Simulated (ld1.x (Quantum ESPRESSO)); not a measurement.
**Po (Z = 84): one change to a TM semilocal potential, before and after**

Po (Z = 84), norm-conserving Troullier–Martins (semilocal form), made with ld1.x (Quantum ESPRESSO) 7.5 (PBE, scalar-relativistic). Core [Xe] 4f14, reference 5d10 6s2 6p4. Waves: 6p (bound): rc 2.05 bohr; 5d (bound): rc 1.40 bohr; 6s (bound): rc 1.35 bohr. Local part: the s channel. Core correction: Bessel-smoothed model core, default radius (core density twice the valence density).

Change: wave 6p (bound): rc 2.05 bohr becomes 6p (bound): rc 2.26 bohr.

Cutoffs: the cutoffs (Ry, on a coarse ladder) from which the occupation-weighted sum of valence levels, in a spherical-Bessel basis at the reference potential, stays within 10 and 1 mRy of its value at 400 Ry; they do not see the model core or the augmentation charge, which bear on the density cutoff. Errors are all-electron minus pseudo energies relative to the spin-unpolarised reference configuration.

Question: What does the change do?

Answer: The potential gets neither clearly harder nor softer (120 Ry and 200 Ry → 120 Ry and 200 Ry); of the 7 tests that both files solve, the error grows in 3 and shrinks in 0 by more than 15 % and 0.3 meV (median size 7.3 → 8.7 meV); neither file shows a bound ghost. More of the atom is replaced by a form fitted at one configuration, so other configurations suffer. A semilocal file is local in each channel, so a ghost entry of none says nothing of the separable form that plane-wave codes build from it.

```csv
quantity,base,changed
"cutoff, loose",120 Ry,120 Ry
"cutoff, tight",200 Ry,200 Ry
bound ghosts,none,none
"error for 5d10 6s2 6p3, meV [ΔE 9.21 eV]",-3.0,-3.4
"error for 5d10 6s2 6p2, meV [ΔE 26.20 eV]",-7.3,-8.7
"error for 5d10 6s2 6p1, meV [ΔE 51.71 eV]",-17,-20
"error for 5d10 6s2 6p3.5, meV [ΔE 3.69 eV]",-1.4,-1.5
"error for 5d10 6s0 6p6, meV [ΔE 23.23 eV]",-113,-122
"error for 5d10 6s2 6p4.3, meV [ΔE -1.38 eV]",+0.7,+0.7
"error for 5d9 6s2 6p5, meV [ΔE 29.35 eV]",-33,-47
```

Time and hardware: two timed runs behind this took 1.7 s of wall time each, on one thread (processor not recorded).
